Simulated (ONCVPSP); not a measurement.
How hard is this chlorine ONCV potential?

Cl (Z = 17), optimised norm-conserving Vanderbilt (ONCV), made with ONCVPSP 4.0.1 (PBE, scalar-relativistic). Core [Ne], reference 3s2 3p4.75 (charge +0.25). Waves: 3s: rc 0.95 bohr, ncon 3, nbas 7, qcut 8.3 1/bohr, 2 projectors, debl 1.5 Ha; 3p: rc 1.50 bohr, ncon 3, nbas 8, qcut 5.6 1/bohr, 2 projectors, debl 1.1 Ha; d scattering state at 0.4 Ha: rc 1.45 bohr, ncon 4, nbas 9, qcut 5.6 1/bohr, 2 projectors, debl 1.7 Ha. Local part: polynomial inside 0.70 bohr (lpopt 4, dvloc0 1 Ha). Core correction: Teter function, fcfact 1.75, rcfact 1.45.

Q: For each optimised wave give the share of its norm inside rc, the residual kinetic energy above qcut (Ha) and the cutoffs (Ha) for errors of 10, 1, 0.1 and 0.01 mHa per electron.

A:

```
         wave  norm inside rc  residual KE  10 mHa  1 mHa  0.1 mHa  0.01 mHa
           3s           0.134      2.0e-03    24.8   56.0    165.2     320.8
s projector 2           0.051      5.6e-04    10.8   27.6    203.0     259.0
           3p           0.400      6.3e-05     5.3    7.3     14.0      85.2
p projector 2           0.156      6.1e-05     5.5    7.6     13.8      42.4
d projector 1           0.359      1.4e-02    17.0   99.3    146.1     187.1
d projector 2           0.274      5.9e-02    20.9   44.4    130.7     191.0
```

The occupied waves need 56 Ha and 165 Ha for 1 and 0.1 mHa. Note: ghosts flagged at negative energy: s at -262.2 eV; no localised positive-energy state flagged. A true bound ghost makes a file unfit for plane-wave use.

Run time: the ONCVPSP run behind this took 3.8 s of wall time on one thread (processor not recorded).
